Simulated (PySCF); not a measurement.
NICS in isomers of C5H9NO2Si.

Definitions: NICS(0) = −σiso at the ring centroid; NICS(1) = −σiso and NICS(1)zz = −σzz at ±1 Å along the ring normal z. Level: GIAO PBE0/pcSseg-1 (PySCF, non-relativistic, gas phase) on the GFN2-xTB geometries, one conformer each. Atom numbers follow the mapped SMILES.

Question: Order these rings by mean NICS(1)zz, lowest (most negative) first (ppm).
A. ring C4–O5–C6–C7–Si9 in `[H]/[N:1]=[CH:2]/[CH2:3][C@H:4]1[O:5][CH2:6][C:7](=[O:8])[SiH2:9]1`
B. ring C5–N6–C7–C8–O9 in `[SiH3:1][CH2:2][CH2:3][O:4][c:5]1[n:6][cH:7][cH:8][o:9]1`
C. ring C2–C3–N4–C5–O9 in `[OH:1][c:2]1[cH:3][n:4][c:5]([CH2:6][CH2:7][SiH3:8])[o:9]1`
D. ring C4–O5–C6–C7–Si9 in `[CH2:1]=[N:2][CH2:3][C@H:4]1[O:5][CH2:6][C:7](=[O:8])[SiH2:9]1`
E. ring N5–C6–C7–C8–C9 in `[CH3:1][O:2][Si@H:3]([OH:4])[n:5]1[cH:6][cH:7][cH:8][cH:9]1`
F. ring C5–N6–C7–C8–O9 in `[OH:1][C@H:2]([CH2:3][SiH3:4])[c:5]1[n:6][cH:7][cH:8][o:9]1`

Answer: E (-29.9), F (-27.3), B (-22.5), C (-21.1), D (-5.2), A (-0.6).

```tsv
SMILES	ring	NICS(0)	NICS(1)	NICS(1)zz	HOMA	rms pucker (Å)	ring atoms with four or more neighbours
CO[Si@H](O)n1cccc1	5-membered ring with N; formal bonds all aromatic	-13.3	-11.3	-29.9	0.84	0.00	0
O[C@H](C[SiH3])c1ncco1	5-membered ring with N and O; formal bonds all aromatic	-11.4	-10.4	-27.3	0.48	0.00	0
[SiH3]CCOc1ncco1	5-membered ring with N and O; formal bonds all aromatic	-10.8	-8.8	-22.5	0.38	0.00	0
Oc1cnc(CC[SiH3])o1	5-membered ring with N and O; formal bonds all aromatic	-10.1	-8.4	-21.1	0.33	0.00	0
C=NC[C@H]1OCC(=O)[SiH2]1	5-membered ring with O and Si; formal bonds all single	2.1	-1.4	-5.2	–	0.18	3
[H]/N=C/C[C@H]1OCC(=O)[SiH2]1	5-membered ring with O and Si; formal bonds all single	3.9	-0.5	-0.6	–	0.17	3
```

NICS(0) gives the same order. The isotropic NICS(1) gives the same order. Over the 4 rings with a HOMA value its correlation coefficient with NICS(1)zz is -0.90. HOMA uses Krygowski's 1993 parameters; it is left out where a ring has a four-coordinate atom, a triple bond, no multiple bond or a kind of bond without parameters. NICS(1) and NICS(1)zz are means over the two faces.

Run times: 6 timed runs behind this (PBE0/pcSseg-1 NMR shielding; inputs of 18 atoms) took 21 to 96 s of wall time each (median 27 s), on one thread of various AMD EPYC, Arm Neoverse and Intel Xeon processors. The hosts were shared, so the times are rough.
